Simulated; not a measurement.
Someone meant to run the program with MP2/STO-3G on C₄H₉O (SMILES CC(C)(C)[O]), doublet, at a GFN2-xTB geometry.

The program was given this input:
Input:
```yaml
crystal:
  periodic: [false, false, false]
  atoms:
    - {symbol: C, position_ang: [1.10185095, 0.08952401, -1.00660030]}
    - {symbol: C, position_ang: [0.01772599, -0.03721019, 0.14273398]}
    - {symbol: C, position_ang: [-1.00138603, -1.09986115, -0.33556832]}
    - {symbol: C, position_ang: [-0.65591332, 1.35163878, 0.26062417]}
    - {symbol: O, position_ang: [0.67474315, -0.39270925, 1.22380168]}
    - {symbol: H, position_ang: [0.60190441, 0.38294788, -1.92343626]}
    - {symbol: H, position_ang: [1.83273200, 0.83483806, -0.71033671]}
    - {symbol: H, position_ang: [1.59232464, -0.87111037, -1.12521481]}
    - {symbol: H, position_ang: [-1.45005469, -0.80729159, -1.28040919]}
    - {symbol: H, position_ang: [-1.77800021, -1.19526956, 0.41962203]}
    - {symbol: H, position_ang: [-0.51269828, -2.06411339, -0.44549336]}
    - {symbol: H, position_ang: [0.07364055, 2.09659039, 0.56636893]}
    - {symbol: H, position_ang: [-1.10446738, 1.64502156, -0.68401894]}
    - {symbol: H, position_ang: [-1.42699176, 1.29551237, 1.02536770]}
basis:
  gaussian:
    orbitals: STO-3G
total_charge: 1
magnetization: {spin_polarized: true, initial_magnetization: 1}
correlation: {method: mp2}
```

Output, abridged:

```
Error: a molecule whose nuclei and cores have a total charge of 41 cannot have a net charge of 1 together with 1 unpaired electrons
```

Problem. Diagnose this run.

Solution. The charge was typed as 1. The program stops before any SCF cycle: `Error: a molecule whose nuclei and cores have a total charge of 41 cannot have a net charge of 1 together with 1 unpaired electrons`. Mend: total_charge 0.
```diff
     orbitals: STO-3G
-total_charge: 1
 magnetization: {spin_polarized: true, initial_magnetization: 1}
```
The mended run converges to -228.90887 Eh.
